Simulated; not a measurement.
# Which is lower?

Two relaxed structures of C$_{2}$H$_{5}$BSi, closed shell (PBE0-D4/def2-TZVP; forces vanish, vibrations not checked).

A:

```xyz
9
angstrom
B 0.0671 -0.4534 0.2329
C -0.1177 0.7456 -0.3751
Si -0.3517 2.2241 -1.1149
C 0.2860 -1.8076 0.9054
H 0.2833 2.6450 -2.3886
H -1.2243 3.3054 -0.5930
H 1.3455 -1.9501 1.1391
H -0.0055 -2.6197 0.2324
H -0.2842 -1.9107 1.8314
```

B:

```json
{"atom": "B1", "x (Å)": "-0.0258", "y (Å)": "1.7269", "z (Å)": "-0.7650"}
{"atom": "C2", "x (Å)": "0.2015", "y (Å)": "0.5018", "z (Å)": "-1.4952"}
{"atom": "Si3", "x (Å)": "0.0821", "y (Å)": "-0.1419", "z (Å)": "0.1090"}
{"atom": "C4", "x (Å)": "0.0327", "y (Å)": "-1.1406", "z (Å)": "1.4696"}
{"atom": "H5", "x (Å)": "-0.1479", "y (Å)": "2.9038", "z (Å)": "-0.8643"}
{"atom": "H6", "x (Å)": "-0.1504", "y (Å)": "1.4427", "z (Å)": "0.5415"}
{"atom": "H7", "x (Å)": "-0.1317", "y (Å)": "-0.7427", "z (Å)": "2.4611"}
{"atom": "H8", "x (Å)": "0.3560", "y (Å)": "0.2311", "z (Å)": "-2.5242"}
{"atom": "H9", "x (Å)": "0.1672", "y (Å)": "-2.2092", "z (Å)": "1.3626"}
```

Program: an electronic-structure code. Basis: def2-TZVPP. Cores are frozen in the correlated methods. B3LYP uses VWN-RPA correlation.

Q: Which structure is lower at CCSD(T), and by how much? (To be estimated.)

A: The calculation gives: A, by 12.05 kcal/mol (electronic energy, against the other). By their contacts, A is C₂H₅BSi ([CH3][B][C][SiH2]) and B is C₂H₅BSi ([CH2][Si]12[H][BH]1[CH]2).

All methods give the same order:

```
   method  E(B) − E(A) (kcal/mol)
   PBE-D4                    9.50
r2SCAN-D4                   10.29
  PBE0-D4                    9.22
 B3LYP-D4                   15.64
  wB97M-V                   10.14
       HF                   20.57
      MP2                   11.70
     CCSD                   12.56
  CCSD(T)                   12.05
```

The T1 diagnostic stays at or below 0.015.

Labels in which every atom is bracketed show which atoms are joined, not bond orders.

For scale, one of the runs: CCSD(T)/def2-TZVPP, 205 basis functions, launched by `dft run in.yaml --threads 2 --pin off --events-out ev --progress --plain --max-ram 4352MiB`. Hardware: 2 CPU threads of an Arm Neoverse V2, shared host. Wall time 55 s; peak host memory 2.6 GiB.
